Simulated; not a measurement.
Results of a calculation; reference values are marked as such.
Species: neutral promethium. Configuration: [Kr] 4d10 4f5 5s1.75 5p6 6s2 7s0.25 (fractional occupations, a model configuration).

Level of theory: scalar-relativistic Kohn-Sham, BLYP, spin-polarised, spherical densities, point nucleus; open shells are filled with parallel spins first (spin-orbit coupling, left out, can overturn this in heavy ions) (a radial shooting solver on a logarithmic mesh with Libxc functionals).

Energy parts (Ry):
| part | energy |
|---|---|
| total | -20042.2372 |
| kinetic | 21379.3046 |
| electron-nucleus | -48726.4697 |
| Hartree | 7763.9529 |
| exchange-correlation | -459.0249 |

Orbitals (lengths in bohr, moments of r in powers of bohr):
orbital  occ.  eigenvalue (Ry)      <r^2>    <1/r>
1s up       1        -3309.758  0.0007315    67.44
1s down     1        -3309.756  0.0007315    67.44
2s up       1        -538.1985    0.01156    15.59
2s down     1        -538.1959    0.01156    15.59
2p up       3        -480.6428   0.009259    14.67
2p down     3        -480.6407   0.009259    14.67
3s up       1        -117.4517    0.07759    5.693
3s down     1        -117.3454    0.07750    5.697
3p up       3        -99.38356    0.07767    5.373
3p down     3        -99.27780    0.07756    5.377
3d up       5        -74.60888    0.06573    5.099
3d down     5        -74.52674    0.06559    5.103
4s up       1        -23.53419     0.3970    2.387
4s down     1        -23.25265     0.3968    2.387
4p up       3        -17.60807     0.4487    2.197
4p down     3        -17.32641     0.4486    2.197
4d up       5         -9.24196     0.5505    1.923
4d down     5         -8.96108     0.5513    1.923
4f up       5         -0.37125      1.429    1.322
4f down     0         -0.12996      1.889    1.266
5s up       1         -3.27132      2.297   0.9269
5s down  0.75         -3.09431      2.362   0.9124
5p up       3         -1.83483      3.180   0.7818
5p down     3         -1.69954      3.324   0.7633
6s up       1         -0.32017      19.33   0.3053
6s down     1         -0.30406      20.31   0.2975
7s up    0.25         -0.04173      192.2  0.09454

The highest occupied level is 7s up at -0.568 eV. The configuration is held as typed, so some empty levels lie below it. The density falls to 0.001 e/bohr^3 at r = 5.21 bohr. Spin moment in Bohr magnetons: 5.5.

The calculation behind this took 0.41 s (wall time) on one thread (processor not recorded).
